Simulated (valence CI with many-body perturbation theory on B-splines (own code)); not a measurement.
Results of a calculation; reference values are marked as such.
# Energy levels of Rn LXXXII

Level of theory: relativistic CI+MBPT: three valence electrons over a frozen Dirac-Fock core [He], a basis of 11 s, 11 p, 9 d, 7 f, 5 g, 2 h, 1 i functions for each j, with the one-electron correlation potential Σ1 (screened to all orders), the two-electron term Σ2, the three-electron term Σ3, Breit, model QED; selected single and double excitations, second order for the rest (own B-spline code, finite nucleus).

The last digits are not significant, and no measured levels were compared; by estimate large intervals hold to a few tenths of a per cent, small ones and those within an open d or f shell to about a per cent.

Levels 91 to 103 of 103, with energies above the lowest level, (2s^2 2p1/2) J=1/2. "Leading %" is the weight of the configuration and term that name the level; weights of strongly mixed levels are sums over their largest components and can fall short. In the jj column 3d3/2^4 stands for four electrons in 3d with j = 3/2.

| No. | Configuration | Term | J | E (eV) | Leading % | Leading jj | g | Second component |
| --- | --- | --- | --- | --- | --- | --- | --- | --- |
| 91 | 2p²3p | ²P° | 1/2 | 19856 | 86 | 2p1/2 2p3/2 3p3/2 (98 %) | 0.597 | 8 % 2p²3p ⁴D° |
| 92 | 2p²3d | ²G | 7/2 | 19860 | 57 | 2p1/2 2p3/2 3d3/2 (100 %) | 0.979 | 25 % 2p²3d ²F |
| 93 | 2p²3d | ²D | 5/2 | 19879 | 38 | 2p1/2 2p3/2 3d3/2 (100 %) | 1.100 | 31 % 2p²3d ²F |
| 94 | 2p²3d | ²D | 3/2 | 19885 | 47 | 2p1/2 2p3/2 3d3/2 (100 %) | 1.087 | 18 % 2p²3d ²P |
| 95 | 2p²3d | ²P | 1/2 | 19898 | 40 | 2p1/2 2p3/2 3d3/2 (100 %) | 1.537 | 31 % 2p²3d ⁴P |
| 96 | 2p²3d | ⁴D | 7/2 | 20057 | 47 | 2p1/2 2p3/2 3d5/2 (100 %) | 1.285 | 39 % 2p²3d ⁴F |
| 97 | 2p²3d | ²G | 9/2 | 20075 | 66 | 2p1/2 2p3/2 3d5/2 (100 %) | 1.151 | 34 % 2p²3d ⁴F |
| 98 | 2p²3d | ²P | 3/2 | 20079 | 42 | 2p1/2 2p3/2 3d5/2 (100 %) | 1.300 | 24 % 2p²3d ⁴P |
| 99 | 2p²3d | ²F | 5/2 | 20081 | 44 | 2p1/2 2p3/2 3d5/2 (100 %) | 1.109 | 18 % 2p²3d ⁴D |
| 100 | 2p²3d | ²D | 5/2 | 20100 | 54 | 2p1/2 2p3/2 3d5/2 (100 %) | 1.255 | 32 % 2p²3d ⁴P |
| 101 | 2p²3d | ²F | 7/2 | 20107 | 71 | 2p1/2 2p3/2 3d5/2 (100 %) | 1.117 | 13 % 2p²3d ⁴F |
| 102 | 2p²3d | ²D | 3/2 | 20119 | 58 | 2p1/2 2p3/2 3d5/2 (100 %) | 0.949 | 29 % 2p²3d ²P |
| 103 | 2p²3d | ²P | 1/2 | 20125 | 55 | 2p1/2 2p3/2 3d5/2 (100 %) | 1.246 | 38 % 2p²3d ²S |

Time and hardware: the run behind this took 1.9 min of wall time on one thread of Arm Neoverse V1. The host was shared with other jobs.
